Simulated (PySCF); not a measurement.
Compound: Ge(vinyl)2F2, C₄H₆F₂Ge.
Geometry (PBE0-D3(BJ)/def2-SVP, Å), atoms numbered from 1 in this order:
```
atom  x, y, z in Å
Ge1   -0.3579    0.4880   -0.4070
C2    -0.6906    0.7253    1.4664
C3    -1.5188   -0.1012    2.1114
H4    -0.1925    1.5417    2.0015
H5    -2.0278   -0.9205    1.5931
H6    -1.7246    0.0102    3.1816
C7     1.4145    0.1625   -1.0623
C8     1.6848   -0.9546   -1.7431
H9     2.2011    0.9008   -0.8702
H10    0.9098   -1.7011   -1.9449
H11    2.6879   -1.1658   -2.1285
F12   -1.0326    1.8360   -1.2731
F13   -1.3227   -0.8734   -0.9025
```

Computed at PBE0/pcSseg-1 (pcSseg-2 on Ge) (PySCF, non-relativistic), with Q(73Ge) = −0.196 b: Ge1, 73Ge (I = 9/2): χzz = 94.85 MHz, η = 0.584.

Question: Where would the pure quadrupole (NQR) lines of 73Ge at Ge1 fall for the rigid, isolated species?

Answer: From the eigenvalues of H = χ/[4I(2I − 1)] × [3Iz² − I(I + 1) + η(Ix² − Iy²)], steps between neighbouring levels, labelled as for η = 0: ±1/2↔±3/2 9.850 MHz, ±3/2↔±5/2 7.559 MHz, ±5/2↔±7/2 11.04 MHz, ±7/2↔±9/2 15.36 MHz (germanium bonded to 2 C and 2 F).

In a crystal, neighbours and librations shift these lines. The calculation is non-relativistic, for germanium too. These gradients aren't converged with respect to the basis.

These values come from a run that also computed NMR shieldings. On one thread, Arm Neoverse V1 (aarch64), on a shared host, this took 35 s of wall time (grids of density and orbitals included) and 1.1 GiB of memory at its peak.

One conformer stands for the species.
